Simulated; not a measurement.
## Nudged elastic band run: C$_{19}$O$_{2}$

Input:

```yaml
crystal:
  lattice:
    - [7.398, 0.0, 0.0]
    - [-3.699, 6.406856, 0.0]
    - [0.0, 0.0, 13.0]
  atoms:
    - { symbol: C, position: [-0.00115722, -0.00155573, 0.0649599] }
    - { symbol: C, position: [0.22139053, 0.1113691, 0.06476257] }
    - { symbol: C, position: [-0.00109032, 0.33177405, 0.06491771] }
    - { symbol: C, position: [0.22139445, 0.4447883, 0.06484613] }
    - { symbol: C, position: [-0.00107113, 0.66508562, 0.06515019] }
    - { symbol: C, position: [0.22140921, 0.77806422, 0.06505503] }
    - { symbol: C, position: [0.33231099, -0.00157781, 0.06484194] }
    - { symbol: C, position: [0.55478493, 0.11142691, 0.06490877] }
    - { symbol: C, position: [0.33228945, 0.33186795, 0.06476004] }
    - { symbol: C, position: [0.55479819, 0.44476958, 0.06494711] }
    - { symbol: C, position: [0.33228296, 0.66512986, 0.06505949] }
    - { symbol: C, position: [0.55476724, 0.77811925, 0.0651495] }
    - { symbol: C, position: [0.66562117, -0.00151925, 0.06508762] }
    - { symbol: C, position: [0.88806259, 0.11141219, 0.06497306] }
    - { symbol: C, position: [0.66561586, 0.33176843, 0.06495971] }
    - { symbol: C, position: [0.88806991, 0.44471328, 0.06508557] }
    - { symbol: C, position: [0.66557156, 0.66515555, 0.06515328] }
    - { symbol: C, position: [0.88808744, 0.77809261, 0.06516185] }
    - { symbol: C, position: [0.27723484, 0.22225386, 0.31419581] }
    - { symbol: O, position: [0.42687684, 0.20627406, 0.31446793] }
    - { symbol: O, position: [0.12759682, 0.23823865, 0.31463408] }
basis:
  ecutwfc: 420.0
kpoints:
  mp_grid: { grid: [2, 2, 1] }
hamiltonian:
  xc: pbe
  dispersion: d3bj
scf:
  occupations: { method: fermi_dirac, width: 0.02 }
  lower_state_search: "off"
neb:
  images: 5
  f_tol: 0.03
  initial_path: idpp
  max_iterations: 35
  optimiser: lbfgs
  final_atoms:
    - { symbol: C, position: [-0.02204563, -0.00073427, 0.06154155] }
    - { symbol: C, position: [0.20443637, 0.11248087, 0.06128775] }
    - { symbol: C, position: [-0.02551708, 0.32981923, 0.08342809] }
    - { symbol: C, position: [0.20792957, 0.44655661, 0.0831928] }
    - { symbol: C, position: [-0.02205334, 0.66390802, 0.06159176] }
    - { symbol: C, position: [0.20446237, 0.777214, 0.06155296] }
    - { symbol: C, position: [0.31511851, 0.00019823, 0.05777686] }
    - { symbol: C, position: [0.53499642, 0.11012184, 0.05701933] }
    - { symbol: C, position: [0.31562082, 0.32961019, 0.06293507] }
    - { symbol: C, position: [0.53617286, 0.44307323, 0.05623521] }
    - { symbol: C, position: [0.31563793, 0.67130421, 0.06337386] }
    - { symbol: C, position: [0.53615627, 0.77837494, 0.0568023] }
    - { symbol: C, position: [0.6461657, -0.00192989, 0.05684888] }
    - { symbol: C, position: [0.86669266, 0.10510121, 0.06343438] }
    - { symbol: C, position: [0.6461907, 0.3333493, 0.05650944] }
    - { symbol: C, position: [0.8667116, 0.4467986, 0.06342309] }
    - { symbol: C, position: [0.64730699, 0.66628748, 0.05701013] }
    - { symbol: C, position: [0.86725401, 0.77625602, 0.05797045] }
    - { symbol: C, position: [0.46198862, 0.29399221, 0.2998542] }
    - { symbol: O, position: [0.09150125, 0.38810458, 0.17982322] }
    - { symbol: O, position: [0.51989731, 0.45640421, 0.3322349] }
  order_check: true
```

Command:

```bash
$ dft run input.yaml --threads 1 --pin off --max-ram 3072MiB --backend cpu --events-out ev --progress --plain --runs-dir out
```

Output, in part (warnings, iteration lines):

```
NEB end point (image 0): max|allowed force component| = 2.088e-2 eV/Å (the criterion of neb.relax_end_points is 1.000e-2)
NEB end point (image 6): max|allowed force component| = 1.659e-2 eV/Å (the criterion of neb.relax_end_points is 1.000e-2)
NEB iter   1: max|band force component| = 9.028e0 eV/Å  barrier→ = 7.4637 eV  barrier← = 3.5416 eV  Δτ_max = 0.1456 Å  (152 SCF iters)
NEB iter   2: max|band force component| = 6.967e0 eV/Å  barrier→ = 7.2653 eV  barrier← = 3.3432 eV  Δτ_max = 0.2000 Å  (105 SCF iters)
NEB iter   3: max|band force component| = 2.940e1 eV/Å  barrier→ = 7.1593 eV  barrier← = 3.2371 eV  Δτ_max = 0.2000 Å  (90 SCF iters)
NEB iter   4: max|band force component| = 2.080e1 eV/Å  barrier→ = 7.0983 eV  barrier← = 3.1761 eV  Δτ_max = 0.0643 Å  (74 SCF iters)
NEB iter   5: max|band force component| = 8.950e0 eV/Å  barrier→ = 7.0841 eV  barrier← = 3.1620 eV  Δτ_max = 0.0628 Å  (63 SCF iters)
NEB iter   6: max|band force component| = 8.600e0 eV/Å  barrier→ = 7.0532 eV  barrier← = 3.1310 eV  Δτ_max = 0.1433 Å  (64 SCF iters)
NEB iter   7: max|band force component| = 1.402e1 eV/Å  barrier→ = 6.9867 eV  barrier← = 3.0646 eV  Δτ_max = 0.2000 Å  (75 SCF iters)
NEB iter   8: max|band force component| = 3.640e1 eV/Å  barrier→ = 6.9315 eV  barrier← = 3.0093 eV  Δτ_max = 0.1295 Å  (71 SCF iters)
[... lines left out ...]
NEB iter  35: max|band force component| = 8.993e0 eV/Å  barrier→ = 4.6016 eV  barrier← = 0.6795 eV  Δτ_max = 0.0374 Å  (34 SCF iters)
Error: NEB band did not converge after 35 iterations: max|band force component| = 8.99e0 eV/Å (threshold 3.0e-2); raise `neb.max_iterations` in a new run, which can start from the last band evaluated (`neb.initial_path`, with `crystal.atoms` and `neb.final_atoms` set to its first and last images), …
```

The run ended unconverged. The band didn't meet its force threshold, so its energies are provisional: the largest band force was still 8.99 eV/Å, and over the last iterations the top moved between 4.60 and 4.62 eV. Limits of this set-up: coarse k mesh, slab without dipole correction.

Final band (atoms are numbered from 1 in the order of the input):

```json
{"image": "0", "path coordinate (Å)": "0.00", "energy (eV)": "0.00", "C19–O20 (Å)": "1.17", "C3–O20 (Å)": "4.93", "C4–O20 (Å)": "4.32"}
{"image": "1", "path coordinate (Å)": "1.10", "energy (eV)": "0.06", "C19–O20 (Å)": "1.19", "C3–O20 (Å)": "4.67", "C4–O20 (Å)": "3.89"}
{"image": "2", "path coordinate (Å)": "2.26", "energy (eV)": "0.36", "C19–O20 (Å)": "1.11", "C3–O20 (Å)": "4.05", "C4–O20 (Å)": "3.31"}
{"image": "3", "path coordinate (Å)": "3.56", "energy (eV)": "0.58", "C19–O20 (Å)": "1.19", "C3–O20 (Å)": "3.11", "C4–O20 (Å)": "2.49"}
{"image": "4", "path coordinate (Å)": "4.86", "energy (eV)": "4.60", "C19–O20 (Å)": "2.71", "C3–O20 (Å)": "2.36", "C4–O20 (Å)": "1.41"}
{"image": "5", "path coordinate (Å)": "6.13", "energy (eV)": "3.95", "C19–O20 (Å)": "3.40", "C3–O20 (Å)": "1.47", "C4–O20 (Å)": "1.46"}
{"image": "6", "path coordinate (Å)": "7.41", "energy (eV)": "3.92", "C19–O20 (Å)": "3.51", "C3–O20 (Å)": "1.46", "C4–O20 (Å)": "1.46"}
```

Time of the run: 36 min on 1 thread of Arm Neoverse V1, with other jobs on the host, peak memory 1 GiB.
